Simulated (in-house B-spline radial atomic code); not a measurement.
RPA and G0W0 on LDA exchange-only: Rn IV (Rn3+)

Configuration [Xe] 4f14 5d10 6s2 6p3, highest spin, mean-field start LDA exchange-only. Computed with a B-spline radial code for spherical atoms: all electrons, scalar-relativistic (spin-free one-electron X2C), finite nucleus, each spin shell either full or empty, empty states to l = 9 with an (l + 1/2)⁻⁴ tail; G0W0 by contour deformation at full frequency.

Without the two-electron picture change, the correlation of inner shells comes somewhat too large for so heavy an element.

Spin-orbit coupling, left out, splits p levels strongly here.

Command:
```bash
python run_gw.py task.json out
```
Settings (radii: box in bohr, nucleus in fm):
```
Z                        86
electrons                83
configuration            [Xe] 4f14 5d10 6s2 6p3
hamiltonian              x2c
method                   lda,
lmax                     9
rms_radius               5.6915
spin_polarised           True
box_radius               14.14
intervals                67
```

Cost of the run: 9.4 s on 1 thread of Arm Neoverse V1 (shared host).

Energies (hartree):

| term | value |
| --- | --- |
| mean-field total | -23537.84002 |
| Hartree-Fock functional on these orbitals | -23553.97450 |
| direct second order | -8.5318 |
| second-order exchange | 2.1068 |
| SOSEX correction | 1.989 |

Problem. What is the RPA correlation energy, and what remains with SOSEX?

Solution. RPA gives -7.5192 hartree (-2.47 eV per electron); RPA + SOSEX gives -5.5302, and the second-order doubles -6.425 hartree (no singles). SOSEX takes back 26 % of the RPA value.

Quasi-particle levels (eV):

| level | occupied | mean field | Σx - vxc | Σc | QP weight | G0W0 |
| --- | --- | --- | --- | --- | --- | --- |
| 6p up | yes | -34.79 | -5.92 | ? | ? | ? |
| 6s down | yes | -48.04 | -4.67 | -2.34 | 0.932 | -55.05 |
| 6p down | no | -31.67 | 4.89 | -2.54 | 0.942 | -29.323 |

G0W0 = mean field + (Σx - vxc) + Σc, with Σc (partial-wave tail included) taken at the quasi-particle energy. Only the outer levels were computed. Levels of low weight are left out.

Problem. Where does G0W0 put 6p up?

Solution. At -41.24 eV, with Σc = -0.53 eV and a quasi-particle weight of 0.935. The tabulated removal energy is 36.9 ± 1.7 eV (NIST, tabulated theory); the calculation leaves out spin-orbit coupling, Breit and QED terms, and what these don't explain is the method's own error.
